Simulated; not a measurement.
A ladder of methods for CBrF3 (bromofluoroform)

CBrF3: 5 atoms, total charge 0, spin state singlet. As SMILES, `FC(F)(F)Br`. The coordinates come from a PBE0-D4/def2-TZVP relaxation.

Quantity: the atomisation enthalpy at 298 K, in kJ/mol. The values are calculated. The thermal term (zero-point and 298 K enthalpy, harmonic and unscaled) is that of PBE0-D4/def2-TZVP; the spin-orbit lowering of the free atoms at 298 K, 18.6 kJ/mol by their spectra, is taken off.

Question: The value from experiment is 1719 kJ/mol (Active Thermochemical Tables). From what is known of these methods, estimate their order from the nearest to it to the farthest.
A. HF/def2-SVP
B. B3LYP/def2-SVP
C. SVWN5/def2-SVP
D. CCSD/def2-SVP
E. r2SCAN0/def2-SVP

Answer: B (1734 kJ/mol, +15), E (1691 kJ/mol, -28), D (1572 kJ/mol, -147), C (2258 kJ/mol, +539), A (1077 kJ/mol, -642).

Cost: 33 timed runs behind this needed 0.04 to 26 s of wall time each (median 0.76 s), on 1 to 4 threads of Arm Neoverse V2. Of these: PBE0-D4/def2-TZVP vibrational analysis, 26 s on 4 threads. The hosts were shared with other jobs. The program was a development build.
